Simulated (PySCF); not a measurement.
Ionisation energy of Mt(65+) by level of theory

Mt(65+) [Kr] 4d8 [4d3/2^4 4d5/2^4, M_J = 4] → Mt(66+) [Kr] 4d7 [4d3/2^4 4d5/2^3, M_J = 9/2], as a difference of total energies. Computed with PySCF 2.14 in an even-tempered Gaussian basis (15 s from 12 bohr⁻², ratio 2.8; 14 p from 16 bohr⁻², ratio 2.8; 9 d from 16 bohr⁻², ratio 2.8; 3 f from 65 bohr⁻², ratio 3), with the two-component X2C-1e Hamiltonian. Correlated levels: [Ar] 3d10 frozen; the 86 highest virtual spinors dropped. "Screened" scales the spin-orbit matrix elements by Boettger's factors to mimic the two-electron term; Breit and QED terms are absent.

```tsv
method	ionisation energy (eV)
GHF (spin-free)	4697.1
GMP2 (spin-free)	4697.6
GHF (screened spin-orbit)	4640.2
GMP2 (screened spin-orbit)	4640.5
```

Breit and QED terms and the two-electron picture change are absent.

The spin-free rows relax to the high-spin LS determinant and lack the spin-orbit shift.

The labels give the starting determinants; with spin-orbit coupling the two ends relaxed to ⟨J²⟩ = 20.00, ⟨L²⟩ = 13.93, ⟨S²⟩ = 2.20 and ⟨J²⟩ = 24.75, ⟨L²⟩ = 17.18, ⟨S²⟩ = 2.83.

For comparison: 4640 ± 30 eV (theoretical estimate listed by NIST; NIST Atomic Spectra Database, ionization energies).
